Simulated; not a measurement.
A set of 12 reactions (isomerisation), with CCSD(T)/CBS values in kJ/mol:

```
                                           reaction      ΔE
`N[Si@H]1O[Si@@H]1[SiH3]` → `N[SiH]1[SiH2]O[SiH2]1`  -114.2
                                `COBCN` → `CB(O)CN`   -99.8
                          `C=NC(C)O` → `C/C=C(\N)O`   -29.8
        `[CH3][GeH]([F])[CH2]F` → `FC[CH](F)[GeH3]`   173.1
          `C[O][GeH2][C]#N` → `N=C1[CH2][GeH2][O]1`     0.9
   `[CH3][Ge]([NH2])([OH])[F]` → `N[C](O)(F)[GeH3]`   339.8
              `[OH][AlH][AlH2]` → `[AlH2][O][AlH2]`  -161.3
                        `ClC=C1C=C1` → `ClC1=CC=C1`    28.3
                     `C1CSC[SiH2]1` → `C=CS[SiH2]C`     3.7
                             `C=C/C=C\O` → `C#CCOC`   135.3
  `[SiH3][CH]1[NH][AlH]1` → `[SiH3][N]1[CH2][AlH]1`   -63.6
                            `FCCOCF` → `CC(O)(F)CF`   -77.1
```

Isolated molecules relaxed with PBE0-D4/def2-TZVP; ΔE leaves out vibrations. CCSD(T)/CBS is the MP2 limit (def2-TZVPP, def2-QZVPP) plus CCSD(T) − MP2 in def2-TZVPP, frozen cores. This one scheme is used for every species. Double bonds are as drawn, so ΔE can hold a change between cis and trans. Functionals use def2-TZVPP. B3LYP here is the variant with VWN-RPA as its local correlation; programs differ in this. For Ge outer-core shells are correlated without core-valence functions, which leaves a few kJ/mol of doubt a bond. Scalar relativity is left out up to krypton. One conformer a species, not always the lowest. Close contacts that the SMILES don't draw, and that count in the energies: H···Si 1.61 Å in `N[Si@H]1O[Si@@H]1[SiH3]`.

Problem. Give the mean, mean absolute and largest difference (level minus CCSD(T)/CBS, kJ/mol) for: PBE-D4, r2SCAN-D4, PBE0-D4, ωB97M-V, PBE0, B3LYP, MP2/def2-TZVPP, SCS-MP2/def2-TZVPP, CCSD/def2-TZVPP, CCSD(T)/def2-TZVPP, HF/def2-QZVPP, MP2/def2-QZVPP, SCS-MP2/def2-QZVPP, MP2/CBS(def2). (An estimate is asked.)

Solution. The calculation gave: 
| level | mean | mean absolute | largest |
| --- | --- | --- | --- |
| PBE-D4 | -1.1 | 16.0 | -40.0 |
| r2SCAN-D4 | -1.8 | 10.2 | 30.1 |
| PBE0-D4 | -0.9 | 13.6 | -36.8 |
| ωB97M-V | -1.1 | 6.9 | 18.2 |
| PBE0 | -0.9 | 13.4 | -34.6 |
| B3LYP | 0.6 | 9.7 | 26.2 |
| MP2/def2-TZVPP | 1.4 | 7.3 | 17.0 |
| SCS-MP2/def2-TZVPP | 2.2 | 8.4 | 23.4 |
| CCSD/def2-TZVPP | 1.4 | 3.8 | 13.7 |
| CCSD(T)/def2-TZVPP | 0.8 | 2.5 | 8.2 |
| HF/def2-QZVPP | 4.1 | 17.9 | 41.5 |
| MP2/def2-QZVPP | 1.0 | 7.7 | 20.0 |
| SCS-MP2/def2-QZVPP | 1.9 | 8.2 | 19.2 |
| MP2/CBS(def2) | 0.6 | 7.7 | 20.5 |

The largest T1 diagnostic in the set is 0.015, for `N[Si@H]1O[Si@@H]1[SiH3]` (customary mark 0.02).

CCSD(T)/CBS is a level of theory with its own doubt, and the functionals carry their triple-zeta basis error, so these figures describe this set and don't rank the functionals.

Wall-clock times of runs on species here (7 to 13 atoms): PBE-D4/def2-TZVPP single point (24 runs), 1.9 to 4.2 s each on 2 to 4 threads; r2SCAN-D4/def2-TZVPP single point (24 runs), 3.3 to 8 s each on 2 to 4 threads; wB97M-V/def2-TZVPP single point (24 runs), 7 to 19 s each on 2 to 4 threads; MP2/def2-QZVPP single point (23 runs), 11 to 52 s each on 2 to 4 threads; CCSD(T)/def2-QZVPP single point, 53 s on one NVIDIA H100 GPU, with 2 threads; CCSD(T)/def2-TZVPP single point (24 runs), 16 s to 6.8 min each on 2 to 4 threads, plus one NVIDIA H100 GPU for one of the runs. They ran on various AMD EPYC, Arm Neoverse and Intel Xeon processors (where recorded). Some hosts and some GPUs were shared, and the program was a development build.
